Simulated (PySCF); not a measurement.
# What settings do to a single point of Er(HCOO)3

The sound run of Er(HCOO)3 (singlet in the valence; each metal's 4f electrons, 11 of them, lie in its core potential, out of spins and levels) uses PySCF 2.14.0, RKS PBE, Er lcecp-1-SVP with ECP57, O def2-SVP, C def2-SVP, H def2-SVP; non-relativistic Hamiltonian with scalar-relativistic core potentials where named; density fitting; no spin-orbit coupling, grid (50, 194), threshold 1e-8 Eh and 55 cycles, at the relaxed geometry:

```xyz
13

Er    0.0000    0.0000    0.0000
O     2.0282    0.2396    1.0863
O     2.0282   -0.2395   -1.0863
C     2.6532    0.0000    0.0000
H     3.7726    0.0000    0.0000
O    -1.2216    1.6367    1.0863
O    -0.8067    1.8762   -1.0863
C    -1.3266    2.2977    0.0000
H    -1.8864    3.2672    0.0000
O    -0.8066   -1.8762    1.0863
O    -1.2215   -1.6367   -1.0863
C    -1.3266   -2.2978    0.0000
H    -1.8863   -3.2672    0.0000
```

There Er1 has a Mulliken charge of 0.95 e and the dipole about the centre of mass is 0.00 D. Each run below changes one thing and starts from free metal ions and neutral atoms unless it says otherwise; with 55 cycles, smearing, a level shift and second-order steps follow where DIIS fails, and their cycles count. Energy shifts count from the sound run. On f atoms grids over 110 angular points are at least (60, 302).

(1) One further run converged with energy shift (eV) 5.58, largest force component (eV/Å) 5.95, charge on Er1 (e) 1.16, dipole about the centre of mass (D) 0.00. Which change was it?
A. start from a density of up to 30 smeared cycles (not counted)
B. all coordinates × 1.12
C. grid (15, 26)

(2) And the other changes listed?

Unsound on purpose, so not properties of the compound: grid (15, 26).

Forces carry noise of the integration grid, about 0.01 to 0.03 eV/Å.

An lcecp potential fixes the number of 4f electrons, so in runs with it no electron can move into or out of that shell.

Results:

(1) B.

(2) 
```csv
change,outcome,cycles,energy shift (eV),largest force component (eV/Å),charge on Er1 (e),dipole about the centre of mass (D)
start from a density of up to 30 smeared cycles (not counted),converged,8,0.0000,0.03,0.95,0.00
"grid (15, 26)",converged,10,2.09,4.15,1.01,0.02
```

Time and hardware: 5 timed runs behind this (inputs of 13 atoms) took 7.9 to 49 s of wall time each (median 14 s), on 4 threads of AMD EPYC 7R43 (Zen 3). The hosts were shared, so the times are rough.
